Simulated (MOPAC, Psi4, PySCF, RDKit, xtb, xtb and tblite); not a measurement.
Two geometries of C₉H₁₂O, SMILES CCc1ccccc1OC, relaxed at GFN2-xTB with one dihedral held; other torsions can differ between them too.

Structure A

```
22

C      2.3102    -1.3494     0.0716
C      1.2694    -1.2151    -1.0408
C     -0.0536    -0.7823    -0.4793
C     -1.0511    -1.7023    -0.1996
C     -2.2624    -1.3089     0.3435
C     -2.4850     0.0273     0.6182
C     -1.5016     0.9639     0.3526
C     -0.2796     0.5665    -0.1756
O      0.7302     1.4542    -0.4572
C      0.3593     2.7044    -0.9894
H      1.9838    -2.0786     0.8102
H      2.4466    -0.3914     0.5662
H      3.2651    -1.6710    -0.3380
H      1.6168    -0.4709    -1.7599
H      1.1545    -2.1720    -1.5538
H     -0.8792    -2.7445    -0.4282
H     -3.0290    -2.0416     0.5460
H     -3.4270     0.3484     1.0377
H     -1.6835     2.0059     0.5688
H      1.2548     3.1088    -1.4605
H     -0.4331     2.6007    -1.7364
H      0.0280     3.3991    -0.2094
```

Structure B

```
22

C      2.2992    -1.4155     0.0838
C      1.2882    -1.2468    -1.0517
C     -0.0308    -0.7801    -0.5058
C     -1.0435    -1.6847    -0.2164
C     -2.2407    -1.2702     0.3386
C     -2.4413     0.0688     0.6243
C     -1.4449     0.9861     0.3460
C     -0.2421     0.5677    -0.2076
O      0.7550     1.4981    -0.4648
C      0.5619     2.2270    -1.6553
H      1.9368    -2.1399     0.8102
H      2.4483    -0.4640     0.5878
H      3.2545    -1.7597    -0.3063
H      1.6788    -0.5161    -1.7615
H      1.1552    -2.1981    -1.5711
H     -0.8888    -2.7315    -0.4375
H     -3.0158    -1.9919     0.5502
H     -3.3713     0.4000     1.0620
H     -1.5839     2.0345     0.5664
H      1.4121     2.9016    -1.7416
H      0.5282     1.5669    -2.5301
H     -0.3648     2.8117    -1.6248
```

Task: Which is lower in energy at the level Psi4 1.11 with B3LYP-D3(BJ)/def2-SVP // GFN2-xTB, and by how much?

Result: A is lower, by 6.35 kJ/mol (dihedral C3–C8–O9–C10: 140° in A, 100° in B).

E(B) − E(A) in kJ/mol at the other levels, on the same two geometries: GFN2-xTB (xtb and tblite) 9.59; MMFF94 // GFN2-xTB (RDKit) 3.32; B3LYP/def2-SVP // GFN2-xTB (Psi4) 7.30; PBE/def2-SVP // GFN2-xTB (Psi4) 9.15; PBE-D3(BJ)/def2-SVP // GFN2-xTB (Psi4) 8.53; UFF // GFN2-xTB (RDKit) 11.77; PM6, restricted, heats of formation // GFN2-xTB (MOPAC) 5.12; AM1, restricted, heats of formation // GFN2-xTB (MOPAC) 1.65; GFN1-xTB // GFN2-xTB (xtb) 8.24; restricted B3LYP/6-31G*, spherical d, density fitting // GFN2-xTB (PySCF) 5.55; restricted Hartree-Fock/6-31G*, spherical d, density fitting // GFN2-xTB (PySCF) 1.51; restricted Hartree-Fock/LANL2DZ, density fitting // GFN2-xTB (PySCF) 2.35.
